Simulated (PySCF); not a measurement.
I3Sb (SMILES [I][Sb]([I])[I]), singlet, at a GFN2-xTB geometry (all electrons, no relativity).

PySCF was given this input:
```python
from pyscf import gto, scf, dft

mol = gto.M(
    atom='''
Sb    0.012942    0.000905    1.012476
I    -1.868655   -1.503724   -0.299579
I    -0.373824    2.366280   -0.322147
I     2.230025   -0.863427   -0.352543
''',
    basis='3-21g',
    charge=0,
    spin=0,
    verbose=4,
)

mf = dft.RKS(mol)
mf.xc = 'r2scan'
mf.kernel()
```

Give the dipole moment at the level R2SCAN/3-21G in PySCF.

1.92 D

What is the computed HOMO-LUMO gap (R2SCAN/3-21G)?

3.37 eV

Estimate the HOMO energy that R2SCAN/3-21G returns for this input.

-6.85 eV

Estimate the total energy that R2SCAN/3-21G returns for this input.

-733560.0476 eV

Estimate the nuclear repulsion energy that R2SCAN/3-21G returns for this input.

2639.0763 Eh

What is the computed number of basis functions (R2SCAN/3-21G)?

124

Roughly what does it cost on one core?

around 10 core-seconds (rough).
